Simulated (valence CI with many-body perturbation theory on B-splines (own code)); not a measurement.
## Rn LV: what each term of the Hamiltonian does

Calculated by configuration interaction combined with many-body perturbation theory (CI+MBPT): four valence electrons over a frozen Dirac-Fock core [Ar] 3d10, radial functions for each j: 11 s, 11 p, 9 d, 7 f, 5 g, 2 h, 1 i, with the one-electron correlation potential Σ1 (screened to all orders), the two-electron term Σ2, the three-electron term Σ3, Breit, model QED; selected single and double excitations, second order for the rest (own B-spline code, finite nucleus).

No measured spectrum was set against this ion. As an estimate, large intervals hold to a few tenths of a per cent, small ones and those within an open d or f shell to about a per cent.

Each rung adds one term. CI alone is the Dirac-Coulomb CI over the frozen core; QED comes last and gives the full result, which names the levels. Energies are above (4s^2 4p1/2^2) J=0 on the same rung, in × 10³ cm⁻¹.

Levels are named by their leading jj configuration (3d3/2^4 stands for four electrons in 3d with j = 3/2), which in mixed levels can hold well under half, so a name can repeat and another be missing. Letters in brackets count levels of one name in rising energy.

```csv
Level,CI alone,Σ1,Σ2,Σ3,Breit,QED,Full
(4s^2 4p1/2 4p3/2) J=1,1708.6,+3.19,+2.44,+0.15,-19.28,+1.37,1696.5
(4s^2 4p1/2 4p3/2) J=2,1752.5,+3.19,+1.88,+0.06,-19.93,+1.36,1739.1
(4s 4p1/2^2 4p3/2) J=2,2751.9,+1.89,+2.75,+0.34,-4.76,-17.01,2735.1
(4s 4p1/2^2 4p3/2) J=1,2902.8,+1.87,-2.41,+0.17,-4.95,-16.54,2881.0
(4s^2 4p1/2 4d3/2) J=2,3302.0,+0.64,+0.89,+0.34,-23.78,-2.88,3277.2
(4s^2 4p1/2 4d3/2) J=1,3500.2,+0.76,-8.54,-0.06,-22.38,-3.55,3466.4
(4s^2 4p3/2^2) J=2,3493.8,+6.37,+4.09,+0.12,-38.58,+2.62,3468.4
(4s^2 4p3/2^2) J=0,3586.4,+6.38,+2.86,-0.06,-37.77,+2.62,3560.4
(4s^2 4p1/2 4d5/2) J=2,3768.8,+1.96,-4.05,+0.20,-29.83,-2.29,3734.8
(4s^2 4p1/2 4d5/2) J=3,3777.9,+1.95,-2.79,+0.16,-31.14,-2.03,3744.0
(4s 4p1/2^2 4d3/2) J=1,4356.5,-0.64,+0.54,+0.48,-7.58,-21.38,4327.9
(4s 4p1/2^2 4d3/2) J=2,4395.9,-0.61,+0.15,+0.38,-8.29,-21.35,4366.2
(4s 4p1/2 4p3/2^2) J=2 [a],4421.9,+4.99,+5.75,+0.43,-23.52,-15.51,4394.1
(4s 4p1/2 4p3/2^2) J=3,4513.9,+5.03,+4.09,+0.34,-25.07,-15.41,4482.9
(4s 4p1/2 4p3/2^2) J=0,4569.1,+5.02,+4.15,+0.24,-23.26,-15.27,4539.9
(4s 4p1/2 4p3/2^2) J=1 [a],4649.6,+5.06,+0.09,+0.19,-24.02,-15.34,4615.6
(4s 4p1/2 4p3/2^2) J=2 [b],4667.6,+5.01,-1.35,+0.21,-25.10,-14.87,4631.6
(4s 4p1/2 4p3/2^2) J=1 [b],4683.7,+5.09,-3.75,+0.14,-23.40,-15.72,4646.1
(4s 4p1/2^2 4d5/2) J=3,4797.9,+0.66,-2.78,+0.46,-15.86,-20.27,4760.1
```

The middle columns are the shifts that each term adds.

How does the ionisation energy move along the ladder, and which term matters most?

CI alone 3438.1, + Σ1 3440.2, + Σ2 3440.6, + Σ3 3440.4, + Breit 3435.2, + QED 3435.1 eV. The largest step is Breit, -5.2 eV. NIST lists 3433 ± 5 eV (theoretical).

Timing: the calculation behind this took 2.7 min on one thread of Intel Xeon 6975P-C (Granite Rapids). The host was shared with other jobs, which can slow a run.
